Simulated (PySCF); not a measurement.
**Levels along the 11-electron series**

One electron added to the closed shell [Ne]: EOM-EA-CCSD calculated with PySCF 2.14, two-component X2C-1e with screened spin-orbit coupling, each ion in its own even-tempered basis, 1s2 frozen, the virtual space cut to natural spinors and corrected at second order; no Breit or QED terms. Binding energy of 3s1/2 and energies of the other levels above it, in eV.

```csv
ion,3s1/2 binding,3p1/2 − 3s1/2,3p3/2 − 3s1/2,3d5/2 − 3s1/2,3d3/2 − 3s1/2,NIST ionisation energy
Mg+,14.984,4.407,4.419,8.848,8.848,15.035
Sc(10+),249.71,23.689,24.554,57.338,57.257,249.80 (s)
Zn(19+),737.32,42.974,48.462,107.97,107.08,737.37 (s)
In(38+),2629.6,86.941,142.71,268.14,256.05,2628.77 ± 0.08 (s)
Ce(47+),3966.0,110.57,231.93,399.44,372.13,3963 ± 4 (t)
Ho(56+),5616.0,136.69,373.40,595.27,541.43,5611 ± 5 (t)
Os(65+),7613.0,165.84,593.73,887.13,790.65,7610 ± 30 (t)
Rn(75+),10297.4,203.59,979.38,1379.4,1209.5,10290 ± 100 (t)
Es(88+),14676.1,260.45,1837.2,2435.0,2113.0,14700 ± 300 (t)
Hs(97+),18460.5,299.84,2814.3,3600.4,3122.8,18400 ± 400 (t)
```

Question: Estimate the missing row, Zr(29+).

Answer: The calculation gives 3s1/2 binding 1582.6; 3p1/2 − 3s1/2 65.361; 3p3/2 − 3s1/2 87.094; 3d5/2 − 3s1/2 178.63; 3d3/2 − 3s1/2 174.29. The NIST ionisation energy is 1582.37 ± 0.05 (s).

Each ion has its own basis, which adds noise of up to about 0.1 % of the binding energies along the series.

The 3p interval goes from 0.01230 to 2514 eV, as Z to the power 5.57; a hydrogen-like ion gives 4, and the power is higher where the screened charge Z − σ still grows faster than Z or where Zα is large.

NIST values marked (s) are semi-empirical, (t) theoretical.
